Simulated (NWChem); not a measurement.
```csv
,SMILES,formula,geometry optimised at
A,CN[SiH2]C,C2H9NSi,B3LYP/6-31G* (spherical d)
B,[Cl][Hf]([F])=[S],HfSClF,PBE0/def2-SVP
C,[OH][InH][O]C,CH5InO2,PBE-D3(BJ)/def2-SVP
D,[NH2][Ti](=[O])[F],TiNH2OF,PBE-D3(BJ)/def2-SVP
```

### Question
Rank by dipole moment, lowest first, as NWChem gives it at revPBE/def2-SVP; def2 core potentials past Kr. Flexible species stand in one conformer each, which need not be the lowest.

### Answer
A (0.95 D), C (2.31 D), D (3.45 D), B (4.60 D)
